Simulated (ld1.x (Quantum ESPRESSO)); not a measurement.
# Th (Z = 90): what ld1.x (Quantum ESPRESSO) 7.5 does with a changed input

Command:

```bash
ld1.x < Th.in > Th.out
```

Input:

```
&input
   title='Th', zed=90., rel=1, dft='PBESOL', iswitch=3,
   config='[Rn] 5f0 6d2 7s2 7p0',
   nld=4, rlderiv=4.65, eminld=-5.0, emaxld=5.0, deld=0.02
 /
 &inputp
   pseudotype=3, lpaw=.true., tm=.true., lloc=-2, rcloc=3.40,
   nlcc=.true., new_core_ps=.true., rcore=1.00,
   which_augfun='BESSEL', rmatch_augfun=3.50,
   file_pseudopw='Th.UPF', file_wfcaegen='ae.wfc', file_wfcncgen='nc.wfc', file_beta='beta', file_chi='chi', file_wfcusgen='us.wfc'
 /
8
6S  1  0   2.00   0.00  2.05  2.40  0.0
7S  2  0   2.00   0.00  2.05  2.40  0.0
6P  2  1   6.00   0.00  2.55  3.20  0.0
7P  3  1   0.00   0.00  2.55  3.20  0.0
6D  3  2   2.00   0.00  3.70  4.30  0.0
6D  3  2   0.00   4.10  3.70  4.30  0.0
5F  4  3   0.00   0.00  1.15  1.45  0.0
5F  4  3   0.00   0.05  1.15  1.45  0.0
 &test
   configts(1)='5f0 6s2 6p6 6d2 7s2 7p0'
 /
```

This is an input that runs to its end, with one change: augmentation radius set to 3.50 bohr.

Task: How does the run end?

Result: The program runs through. The occupied levels of the test differ from the all-electron ones by at most 0.00004 Ry (unchanged input: 0.00018 Ry).

```
     n l     nl             e AE (Ry)        e PS (Ry)    De AE-PS (Ry)
     4 3     5F   1( 0.00)       -0.28212       -0.28208       -0.00004
     1 0     6S   1( 2.00)       -3.37768       -3.37764       -0.00004
     2 1     6P   1( 6.00)       -1.71611       -1.71608       -0.00003
     3 2     6D   1( 2.00)       -0.22803       -0.22802       -0.00001
     2 0     7S   1( 2.00)       -0.32688       -0.32688       -0.00001
     3 1     7P   1( 0.00)       -0.09028       -0.09028       -0.00000

     eps = 2.2E-15  iter =  6

     Etot =  -52882.097885 Ry,  -26441.048942 Ha, -719497.595521 eV
     Etotps =  -952.599404 Ry,    -476.299702 Ha,  -12960.775165 eV

     Ekin =     143.659292 Ry,      71.829646 Ha,    1954.584237 eV
     Encl =    -258.642569 Ry,    -129.321284 Ha,   -3519.011417 eV
     Ehrt =      56.222328 Ry,      28.111164 Ha,     764.943745 eV
     Ecxc =    -893.838456 Ry,    -446.919228 Ha,  -12161.291730 eV
     (Ecc =     -87.063063 Ry,     -43.531532 Ha,   -1184.553323 eV)

     ---------------------- End of pseudopotential test ----------------------
```

Time and hardware: of two timed runs behind this, the shorter took 1.4 s of wall time and the longer 3.6 s, on one thread (processor not recorded).
